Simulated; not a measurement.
All-electron atom: neutral hassium in [Rn] 5f14 6d6 7s2.

All-electron calculation, non-relativistic Kohn-Sham, PBE, spin-polarised, spherical densities, point nucleus; open shells are filled with parallel spins first (spin-orbit coupling, left out, can overturn this in heavy ions); relativity is left out, which matters for an element this heavy. Program: a radial shooting solver on a logarithmic mesh with Libxc functionals.

Energy parts (hartree):
part                       energy
total                 -37559.2500
kinetic                37552.8589
electron-nucleus      -89075.9710
Hartree                14530.4172
exchange-correlation    -566.5551

Orbitals (lengths in bohr, moments of r in powers of bohr; r(max) is where P^2 peaks):
| orbital | occ. | eigenvalue (hartree) | r(max) | <r^2> | <r^4> |
|---|---|---|---|---|---|
| 1s down | 1 | -5150.456 | 0.009292 | 0.0002612 | 1.716e-07 |
| 1s up | 1 | -5150.456 | 0.009292 | 0.0002612 | 1.716e-07 |
| 2s up | 1 | -922.9234 | 0.05006 | 0.003963 | 0.00002616 |
| 2s down | 1 | -922.9183 | 0.05006 | 0.003963 | 0.00002616 |
| 2p up | 3 | -897.7083 | 0.03866 | 0.002898 | 0.00001607 |
| 2p down | 3 | -897.7043 | 0.03866 | 0.002898 | 0.00001607 |
| 3s up | 1 | -245.3418 | 0.1340 | 0.02331 | 0.0008005 |
| 3s down | 1 | -245.3399 | 0.1340 | 0.02331 | 0.0008005 |
| 3p up | 3 | -232.5575 | 0.1251 | 0.02110 | 0.0006832 |
| 3p down | 3 | -232.5557 | 0.1251 | 0.02110 | 0.0006832 |
| 3d up | 5 | -208.6589 | 0.09683 | 0.01573 | 0.0004215 |
| 3d down | 5 | -208.6558 | 0.09683 | 0.01573 | 0.0004215 |
| 4s up | 1 | -67.51228 | 0.2862 | 0.09907 | 0.01378 |
| 4s down | 1 | -67.50945 | 0.2862 | 0.09906 | 0.01377 |
| 4p up | 3 | -61.27487 | 0.2817 | 0.09785 | 0.01370 |
| 4p down | 3 | -61.27176 | 0.2817 | 0.09784 | 0.01370 |
| 4d up | 5 | -49.55735 | 0.2676 | 0.09345 | 0.01311 |
| 4d down | 5 | -49.55348 | 0.2676 | 0.09345 | 0.01311 |
| 4f up | 7 | -33.06941 | 0.2203 | 0.08058 | 0.01087 |
| 4f down | 7 | -33.06573 | 0.2203 | 0.08057 | 0.01087 |
| 5s up | 1 | -15.76423 | 0.5646 | 0.3841 | 0.2043 |
| 5s down | 1 | -15.75731 | 0.5646 | 0.3841 | 0.2043 |
| 5p up | 3 | -13.09236 | 0.5745 | 0.4067 | 0.2328 |
| 5p down | 3 | -13.08554 | 0.5746 | 0.4067 | 0.2326 |
| 5d up | 5 | -8.26629 | 0.5964 | 0.4664 | 0.3196 |
| 5d down | 5 | -8.25894 | 0.5965 | 0.4659 | 0.3185 |
| 6s up | 1 | -2.37230 | 1.170 | 1.808 | 4.659 |
| 6s down | 1 | -2.30708 | 1.164 | 1.787 | 4.560 |
| 5f up | 7 | -2.22354 | 0.6489 | 0.6816 | 0.7978 |
| 5f down | 7 | -2.20948 | 0.6487 | 0.6750 | 0.7767 |
| 6p up | 3 | -1.55373 | 1.255 | 2.197 | 7.117 |
| 6p down | 3 | -1.47899 | 1.247 | 2.175 | 7.015 |
| 6d up | 5 | -0.33969 | 1.553 | 4.322 | 33.16 |
| 6d down | 1 | -0.25830 | 1.546 | 4.640 | 40.99 |
| 7s up | 1 | -0.18084 | 3.001 | 14.42 | 330.8 |
| 7s down | 1 | -0.15026 | 3.152 | 16.44 | 440.8 |

The highest occupied level is 7s down at -4.089 eV. Virial ratio -V/T = 2.00017. Spin moment in Bohr magnetons: 4.

Run time: the run behind this took 0.27 s of wall time on one thread (processor not recorded).
